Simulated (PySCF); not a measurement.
Telling isomers of C₇H₅FO apart by NMR

PySCF 2.14 calculation with geometry from GFN2-xTB and PBE0/pcSseg-1 with gauge-including orbitals; no relativistic terms, fast rotation and ring inversion assumed for equivalent nuclei, single conformer, in vacuum.

Scale: $^{1}$H and $^{13}$C against TMS (reference shieldings calculated alike). Splittings of carbon signals by F and P are missing where no couplings were computed. Where no couplings were computed, multiplicities follow the n + 1 count of equivalent neighbours, and m marks all less simple cases (inequivalent or close neighbours, rings, F or P nearby). Shifts are as computed. Against solution values, carbons near 30 ppm lie about +3 ppm off and those near 130 ppm about +5 ppm. Of 1211 compounds with measured shifts, 218 miss one by over three times the rms of a fit or turn the order of signals round; such compounds aren't used in these exercises.

(1) Tabulate the signals of `O=Cc1ccccc1F`, `O=Cc1ccc(F)cc1`, `O=C(F)c1ccccc1` and their relative energies.

(2) What is the quickest way to tell O=Cc1ccc(F)cc1 from O=C(F)c1ccccc1?

(3) What is the quickest way to tell O=Cc1ccccc1F from O=C(F)c1ccccc1?

(4) What is the quickest way to tell O=Cc1ccccc1F from O=Cc1ccc(F)cc1?

Answers

(1) 
```tsv
SMILES	carbon types	δC	δH	E rel. (kcal/mol)
O=Cc1ccccc1F	2×C 5×CH	190.4, 176.0, 142.2, 135.5, 129.7, 128.7, 122.1	10.68 (m, 1H), 8.46 (m, 1H), 7.88 (m, 1H), 7.58 (m, 1H), 7.48 (m, 1H)	19.0
O=Cc1ccc(F)cc1	2×C 5×CH	193.6, 177.0, 139.4, 137.2, 121.9	10.11 (s, 1H), 8.28 (m, 2H), 7.52 (m, 2H)	17.5
O=C(F)c1ccccc1	2×C 5×CH	165.9, 141.6, 139.6, 134.4, 129.7	8.55 (m, 2H), 7.98 (m, 1H), 7.85 (m, 2H)	0.0
```

Energies are electronic energies at PBE0/pcSseg-1 on these geometries, without zero-point or thermal terms, each for the one conformer computed, which needn't be the lowest.

(2) Both give the same number of carbon signals, with the same numbers of each carbon type, so the positions decide. The first has an aldehyde carbonyl carbon (CH) at 193.6 ppm, the second a carbonyl carbon (C) at 165.9 ppm. In the proton spectra the most deshielded non-exchanging signals are 10.11 (s, 1H) and 8.55 (m, 2H).

(3) Count the carbon signals: 7 against 5. The first has an aldehyde carbonyl carbon (CH) at 190.4 ppm, the second a carbonyl carbon (C) at 165.9 ppm. In the proton spectra the most deshielded non-exchanging signals are 10.68 (m, 1H) and 8.55 (m, 2H).

(4) Count the carbon signals: 7 against 5. The first has a substituted aromatic carbon (C) at 128.7 ppm, the second a substituted aromatic carbon (C) at 137.2 ppm. Their most deshielded carbons lie at 190.4 and 193.6 ppm. In the proton spectra the most deshielded non-exchanging signals are 10.68 (m, 1H) and 10.11 (s, 1H).

Time and hardware: 3 timed runs behind this (PBE0/pcSseg-1 NMR shielding; inputs of 14 atoms) took 22 to 26 s of wall time each, on one thread of Arm Neoverse V1 (where recorded). Some hosts were shared with other jobs.
